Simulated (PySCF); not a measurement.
Atoms are numbered as in `[CH3:1][C@@H:2]1[CH2:3][CH2:4][CH2:5][C@H:6]([CH3:7])[CH2:8]1`; H(Xn) means a hydrogen on atom n. Ha(C3), Ha(C4), Ha(C5), Ha(C8) are cis to C1 on the ring; Hb(C3), Hb(C4), Hb(C5), Hb(C8) are trans to C1 on the ring.

PySCF 2.14 calculation with GIAO PBE0/pcSseg-1 shieldings and GFN2-xTB structure; no solvent model, one conformer, non-relativistic, equivalent nuclei averaged.

Task: Predict the 2D correlation tables (HSQC, COSY, HMBC).

Result: 

HSQC (one-bond C–H):
```
                  δH            δC
       1.82 (Ha(C4))     30.6 (C4)
1.66 (Hb(C3)/Hb(C5))  38.6 (C3/C5)
       1.63 (Hb(C8))     47.4 (C8)
       1.30 (Hb(C4))     30.6 (C4)
  1.21 (H(C2)/H(C6))  36.8 (C2/C6)
  0.96 (H(C1)/H(C7))  25.5 (C1/C7)
0.71 (Ha(C3)/Ha(C5))  38.6 (C3/C5)
       0.44 (Ha(C8))     47.4 (C8)
```

COSY cross peaks (H two or three bonds apart, from the bond graph; peaks can be absent where the dihedral angle is near 90°):
```
                  δH                    δH
       1.82 (Ha(C4))  1.66 (Hb(C3)/Hb(C5))
       1.82 (Ha(C4))         1.30 (Hb(C4))
       1.82 (Ha(C4))  0.71 (Ha(C3)/Ha(C5))
1.66 (Hb(C3)/Hb(C5))         1.30 (Hb(C4))
1.66 (Hb(C3)/Hb(C5))    1.21 (H(C2)/H(C6))
1.66 (Hb(C3)/Hb(C5))  0.71 (Ha(C3)/Ha(C5))
       1.63 (Hb(C8))    1.21 (H(C2)/H(C6))
       1.63 (Hb(C8))         0.44 (Ha(C8))
       1.30 (Hb(C4))  0.71 (Ha(C3)/Ha(C5))
  1.21 (H(C2)/H(C6))    0.96 (H(C1)/H(C7))
  1.21 (H(C2)/H(C6))  0.71 (Ha(C3)/Ha(C5))
  1.21 (H(C2)/H(C6))         0.44 (Ha(C8))
```

HMBC (two and three bonds, from the bond graph):
```
                  δH                                                              δC
       1.82 (Ha(C4))                                      38.6 (C3/C5), 36.8 (C2/C6)
1.66 (Hb(C3)/Hb(C5))  47.4 (C8), 38.6 (C3/C5), 36.8 (C2/C6), 30.6 (C4), 25.5 (C1/C7)
       1.63 (Hb(C8))                        38.6 (C3/C5), 36.8 (C2/C6), 25.5 (C1/C7)
       1.30 (Hb(C4))                                      38.6 (C3/C5), 36.8 (C2/C6)
  1.21 (H(C2)/H(C6))  47.4 (C8), 38.6 (C3/C5), 36.8 (C2/C6), 30.6 (C4), 25.5 (C1/C7)
  0.96 (H(C1)/H(C7))                           47.4 (C8), 38.6 (C3/C5), 36.8 (C2/C6)
0.71 (Ha(C3)/Ha(C5))  47.4 (C8), 38.6 (C3/C5), 36.8 (C2/C6), 30.6 (C4), 25.5 (C1/C7)
       0.44 (Ha(C8))                        38.6 (C3/C5), 36.8 (C2/C6), 25.5 (C1/C7)
```

Referencing at the same level of theory: 1H (31.72 ppm), 13C (186.93 ppm) vs TMS.

Short H···H contacts in this conformer between protons four or more bonds apart (candidates for NOE cross peaks, intensity ∝ r⁻⁶): H(C1)···Hb(C8) 2.53 Å, H(C7)···Ha(C8) 2.54 Å, H(C1)···Hb(C3) 2.54 Å, Hb(C5)···H(C7) 2.54 Å, Hb(C4)···H(C6) 2.54 Å, H(C1)···Ha(C3) 2.54 Å.

Shifts are as computed. Against solution values, carbons near 30 ppm lie about +3 ppm off and those near 130 ppm about +5 ppm. Of 1211 compounds with measured shifts, 218 miss one by over three times the rms of a fit or turn the order of signals round; such compounds aren't used in these exercises.

Timing: the PBE0/pcSseg-1 NMR shielding run behind this (24 atoms in its input) took 76 s of wall time on one thread (processor not recorded).
